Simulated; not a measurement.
Computed with an electronic-structure code on PBE0-D4/def2-TZVP structures; ΔE is electronic, products minus reactants. CCSD(T)/CBS adds triple-zeta CCSD(T) − MP2 to the extrapolated MP2 energy (def2 sets, frozen cores). DFT in def2-TZVPP. Each species was taken in one conformer, which may not be the lowest.

Consider the cleavage of the B–Al bond: `[BH2][Al]([SiH3])[O][SiH3]` + `C=CCN[SiH3]` → `BN([SiH3])CC=C` + `[SiH3][O][AlH][SiH3]`.

`[BH2][Al]([SiH3])[O][SiH3]`:

Z-matrix (Å, degrees):
```
Si
Al 1 2.464
H 1 1.492 2 112.0
H 1 1.493 2 110.8 3 -119.6
H 1 1.492 2 112.3 3 121.0
O 2 1.692 1 116.2 3 43.8
B 2 2.122 1 125.9 3 -136.7
Si 6 1.624 2 168.2 1 2.5
H 7 1.200 2 122.6 1 90.6
H 7 1.200 2 122.6 1 -87.5
H 8 1.487 6 110.0 2 141.0
H 8 1.489 6 110.8 2 21.0
H 8 1.487 6 110.0 2 -99.2
```

`C=CCN[SiH3]`:

```xyz
14

C     2.402    0.651    0.726
C     1.150    0.733    0.298
C     0.032   -0.128    0.795
N    -0.603   -0.901   -0.257
Si   -2.030   -0.409   -1.074
H     2.687   -0.059    1.497
H     3.184    1.287    0.330
H     0.888    1.445   -0.482
H    -0.737    0.500    1.260
H     0.406   -0.790    1.585
H     0.040   -1.505   -0.743
H    -3.083   -0.129   -0.061
H    -1.899    0.827   -1.906
H    -2.436   -1.523   -1.969
```

`BN([SiH3])CC=C`:

```xyz
16

B     0.074   -0.209    2.305
N    -0.270   -0.033    0.963
Si   -1.101    1.412    0.408
C     0.083   -1.024   -0.057
C     1.029   -0.473   -1.075
C     0.773   -0.409   -2.373
H    -0.226    0.633    3.102
H     0.665   -1.200    2.635
H    -2.103    1.006   -0.613
H    -0.167    2.384   -0.216
H    -1.768    2.039    1.572
H     0.536   -1.878    0.454
H    -0.823   -1.381   -0.561
H     1.974   -0.096   -0.687
H     1.491   -0.003   -3.076
H    -0.167   -0.767   -2.780
```

`[SiH3][O][AlH][SiH3]`:

Z-matrix (Å, degrees):
```
Si
O 1 1.625
H 1 1.489 2 110.7
H 1 1.487 2 109.8 3 120.0
H 1 1.487 2 109.9 3 -120.1
Al 2 1.686 1 164.5 3 -3.5
Si 6 2.452 2 118.0 1 -3.0
H 6 1.583 2 116.8 1 177.7
H 7 1.491 6 111.5 2 140.2
H 7 1.490 6 112.2 2 18.8
H 7 1.492 6 110.3 2 -101.0
```

| level | ΔE (kJ/mol) |
| --- | --- |
| r2SCAN-D4 | -177.1 |
| PBE0-D4 | -172.1 |
| ωB97X-V | -173.9 |
| r2SCAN | -175.9 |
| SCS-MP2/def2-TZVPP | -182.7 |
| CCSD/def2-TZVPP | -174.4 |
| MP2/def2-QZVPP | -187.3 |
| HF/CBS(def2) | -163.2 |

Problem. What does CCSD(T)/CBS give? (Estimate.)

Solution. The program gave: -177.2 kJ/mol. The listed levels differ from it by 0.1, 5.1, 3.3, 1.3, -5.5, 2.8, -10.1, 14.0 kJ/mol.

Largest T1 diagnostic among the species: 0.013.

In def2-TZVPP, CCSD(T) changes the Hartree–Fock value by −15.7 kJ/mol (the triples alone add −4.1 kJ/mol) and MP2 changes it by −25.1 kJ/mol. The D4 term adds −8.1 kJ/mol with B3LYP and −4.3 kJ/mol with PBE0; it sums over pairs of atoms, weighted by their polarisabilities, and B3LYP, whose exchange is more repulsive, gets the larger term.

B3LYP here is the variant with VWN-RPA as its local correlation; programs differ in this.

CCSD(T)/CBS has its own doubt, a few kJ/mol and more with outer-core shells, so smaller differences from it don't rank the levels.

Wall times of runs on species here (11 to 16 atoms): PBE0-D4/def2-TZVPP single point (4 runs), 2 to 4.9 s each; r2SCAN-D4/def2-TZVPP single point (4 runs), 2.9 to 8 s each; wB97X-V/def2-TZVPP single point (4 runs), 4.9 to 13 s each; PBE0-D4/def2-TZVP relaxation (4 runs), 28 to 67 s each; PBE0-D4/def2-TZVP vibrational analysis (2 runs), 2.8 to 4.2 min each; CCSD(T)/def2-TZVPP single point (4 runs), 68 s to 6.2 min each. They ran on 4 threads of various AMD EPYC and Arm Neoverse processors (where recorded). Some hosts were shared, so the times are rough. The program was a development build.
